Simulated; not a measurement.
All-electron atom: Hg V in [Xe] 4f14 5d7 5f1 (not the ground configuration). All-electron calculation, Dirac Kohn-Sham, PBE, spin-unpolarised, spherical densities, finite nucleus; open shells fill j = l - 1/2 first; Fermi nuclear charge, rms radius 5.4648 fm. Program: a radial shooting solver on a logarithmic mesh with Libxc functionals.

Spin-orbit splittings of the eigenvalues, e(l+1/2) - e(l-1/2), with zeta = 2 splitting/(2l+1) and mean radii in bohr:

| shell | occ. | splitting (eV) | zeta (eV) | <r> j=l-1/2 | <r> j=l+1/2 |
|---|---|---|---|---|---|
| 2p | 6 | 1948 | 1298 | 0.05692 | 0.06560 |
| 3p | 6 | 431.4 | 287.6 | 0.1704 | 0.1863 |
| 3d | 10 | 92.45 | 36.98 | 0.1621 | 0.1669 |
| 4p | 6 | 104.2 | 69.46 | 0.4011 | 0.4352 |
| 4d | 10 | 19.43 | 7.773 | 0.4423 | 0.4534 |
| 4f | 14 | 4.203 | 1.201 | 0.4782 | 0.4848 |
| 5p | 6 | 18.93 | 12.62 | 0.9588 | 1.046 |
| 5d | 7 | 2.337 | 0.9348 | 1.291 | 1.326 |
| 5f | 1 | 0.08400 | 0.02400 | 2.795 | 2.816 |

Run time: the run behind this took 0.16 s on one thread of Arm Neoverse V2. The host was shared with other jobs.
